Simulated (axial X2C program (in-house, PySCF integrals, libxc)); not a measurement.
## Which molecule has these constants?

Calculated with an axial X2C code built on PySCF integrals, spin-free (one-electron X2C) or two-component (2c: spin–orbit coupling with atomic mean-field Coulomb and Gaunt terms, which also bring small scalar terms), in Dyall basis sets with cores contracted in-house; open shells are unrestricted.

A two-component PBE0 calculation in a Dyall 3-zeta basis gave Re = 2.374 Å, ωe = 380.5 cm⁻¹, Ω = 3/2.

Which molecule is it?
A. BrCl⁺
B. AtCl⁺
C. ICl⁺
D. ClF⁺

B. The others have ICl⁺ 2.241 Å and 447.7 cm⁻¹ (Ω = 3/2); BrCl⁺ 2.048 Å and 524.7 cm⁻¹ (Ω = 3/2); ClF⁺ 1.535 Å and 974.1 cm⁻¹ (Ω = 3/2).

Each entry is the lowest single determinant of a limited PBE0 search at one distance. De goes to single-determinant-based atoms at the same level (for ions the charge split of lowest energy) and is withheld (n/a) where an atom does not fit its ground term or J level. Main or longest-lived isotopes. Some light 2c atoms are not at their ground J level, so De misses part of their lowering (0.04 eV or less). The functionals have no current term, which raises determinants with orbital currents.

Cost: 4 timed runs behind this (inputs of 2 atoms) took 2.1 to 21 s of wall time each, on one thread of Arm Neoverse V1 or Arm Neoverse V2. The hosts were shared with other jobs, which can slow a run.
